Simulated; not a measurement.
Cd4+, 44 electrons, occupied as [Kr] 4d8.

Method: Dirac Kohn-Sham, PBE, spin-unpolarised, spherical densities, point nucleus; open shells fill j = l - 1/2 first; computed with a radial shooting solver on a logarithmic mesh with Libxc functionals.

Energy parts (hartree):
total: -5591.70613
kinetic: 5864.07381
electron-nucleus: -13479.81965
Hartree: 2176.99812
exchange-correlation: -152.95840

Orbitals (lengths in bohr, moments of r in powers of bohr; <r^-3> diverges for s and p1/2):
\begin{tabular}{lrrrrrr}
orbital & occ. & eigenvalue (hartree) & <1/r> & <r^-3> & <r> & <r^4> \\ \hline
1s1/2 & 2 & -976.2389 & 50.65 & - & 0.03040 & 4.064e-06 \\
2s1/2 & 2 & -146.6275 & 11.69 & - & 0.1313 & 0.0007160 \\
2p1/2 & 2 & -136.6381 & 11.67 & - & 0.1112 & 0.0004648 \\
2p3/2 & 4 & -129.5653 & 10.94 & 3750 & 0.1164 & 0.0005392 \\
3s1/2 & 2 & -28.97133 & 4.106 & - & 0.3580 & 0.03297 \\
3p1/2 & 2 & -24.96969 & 4.012 & - & 0.3493 & 0.03242 \\
3p3/2 & 4 & -23.70587 & 3.833 & 682.1 & 0.3603 & 0.03647 \\
3d3/2 & 4 & -16.62855 & 3.672 & 105.6 & 0.3325 & 0.03234 \\
3d5/2 & 6 & -16.37165 & 3.626 & 99.16 & 0.3360 & 0.03357 \\
4s1/2 & 2 & -5.85553 & 1.595 & - & 0.8713 & 1.094 \\
4p1/2 & 2 & -4.55879 & 1.481 & - & 0.9243 & 1.462 \\
4p3/2 & 4 & -4.33768 & 1.425 & 119.5 & 0.9524 & 1.648 \\
4d3/2 & 4 & -2.31356 & 1.156 & 12.85 & 1.146 & 4.082 \\
4d5/2 & 4 & -2.28304 & 1.143 & 11.97 & 1.157 & 4.249 \\
\end{tabular}

The highest occupied level is 4d5/2 at -62.125 eV. For comparison, the ionisation energy in NIST's Atomic Spectra Database is 68 eV (theoretical). In exact Kohn-Sham theory the highest level is minus the ionisation energy, but local and semilocal functionals leave it too shallow, through self-interaction and a potential that decays too fast; potentials with the right tail come closer.

Beside tabulated values, note that spin-unpolarised runs miss the spin-polarisation part of the exchange energy of open shells.

The run behind this took 0.11 s of wall time on one thread (processor not recorded).
